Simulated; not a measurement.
`O[B](Cl)[GaH2]` + `[SiH3]/C=C\CCl` → `OB(Cl)CCl` + `[SiH3]/C=[CH]\[GaH2]`  (redistribution)

Program: an electronic-structure code. Geometries: PBE0-D4/def2-TZVP. ΔE: electronic, gas phase. CCSD(T)/CBS adds triple-zeta CCSD(T) − MP2 to the extrapolated MP2 energy (def2 sets, frozen cores). Double bonds are as drawn, so ΔE can hold a change between cis and trans. Functionals use def2-TZVPP. HSE06 is defined as in plane-wave codes. For Ga outer-core shells are correlated without core-valence functions, which leaves a few kJ/mol of doubt a bond. Scalar relativity is left out up to krypton. Each species was taken in one conformer, which may not be the lowest.

`O[B](Cl)[GaH2]`:

Cartesian coordinates in Å:
```
O -0.239 -1.589 0.709
B -0.445 -0.494 -0.043
Cl -1.890 -0.444 -1.095
Ga 0.841 1.160 -0.045
H -0.916 -2.270 0.606
H 0.613 2.373 0.929
H 2.037 1.264 -1.061
```

`[SiH3]/C=C\CCl`:

```xyz
12

Si    0.037   -1.359   -1.238
C     0.120   -0.899    0.566
C     0.091    0.309    1.129
C     0.017    1.603    0.407
Cl   -1.475    2.487    0.863
H    -1.037   -2.369   -1.427
H    -0.241   -0.191   -2.113
H     1.325   -1.972   -1.660
H     0.195   -1.744    1.250
H     0.124    0.398    2.214
H    -0.003    1.480   -0.673
H     0.846    2.257    0.682
```

`OB(Cl)CCl`:

Z-matrix (Å, degrees):
```
C
Cl 1 1.788
B 1 1.576 2 111.9
H 1 1.091 2 107.5 3 -122.3
H 1 1.091 2 107.5 3 122.3
Cl 3 1.760 1 117.4 2 -180.0
O 3 1.336 1 123.8 2 0.0
H 7 0.968 3 110.8 1 -0.0
```

`[SiH3]/C=[CH]\[GaH2]`:

Z-matrix (Å, degrees):
```
Si
C 1 1.846
H 1 1.522 2 103.1
H 1 1.486 2 115.7 3 -115.7
H 1 1.486 2 115.7 3 115.6
C 2 1.340 1 115.8 3 -0.2
H 2 1.090 1 122.7 3 179.8
Ga 6 1.983 2 119.1 1 -0.1
H 6 1.092 2 118.4 1 180.0
H 8 1.570 6 119.4 2 94.8
H 8 1.570 6 119.4 2 -94.3
```

Task: Is it downhill or uphill in electronic energy at CCSD(T)/CBS, and by how much? (Estimate.)

Result: Computed: Downhill: ΔE = -12.4 kcal/mol.

Task: What do these levels give: HSE06-D4, r2SCAN0, LC-ωPBE, HF/def2-QZVPP, MP2/def2-QZVPP, HF/CBS(def2)? (Estimate.)

Result: The calculation gave: HSE06-D4 -11.4, r2SCAN0 -12.7, LC-ωPBE -12.1, HF/def2-QZVPP -9.2, MP2/def2-QZVPP -13.3, HF/CBS(def2) -9.2 kcal/mol.

Largest T1 diagnostic among the species: 0.014.

From BLYP to BHLYP (50 % exact exchange), in def2-TZVPP and without D4, ΔE moves by −2.2 kcal/mol. The D4 term adds −1.2 kcal/mol with B3LYP and −0.5 kcal/mol with PBE0; it sums over pairs of atoms, weighted by their polarisabilities, and B3LYP, whose exchange is more repulsive, gets the larger term.

B3LYP here is the variant with VWN-RPA as its local correlation; programs differ in this.

Wall times of runs on species here (7 to 12 atoms): LC-wPBE/def2-TZVPP single point (4 runs), 1.4 to 4.2 s each; PBE0-D4/def2-TZVPP single point (4 runs), 1.6 to 5.5 s each; MP2/def2-QZVPP single point (4 runs), 8.5 to 30 s each; PBE0-D4/def2-TZVP relaxation (4 runs), 17 to 91 s each; CCSD(T)/def2-TZVPP single point (4 runs), 17 s to 3.2 min each; PBE0-D4/def2-TZVP vibrational analysis (4 runs), 44 s to 3.5 min each. They ran on 2 to 4 threads of Arm Neoverse V1 or Arm Neoverse V2 (where recorded). Some hosts were shared, and the program was a development build.
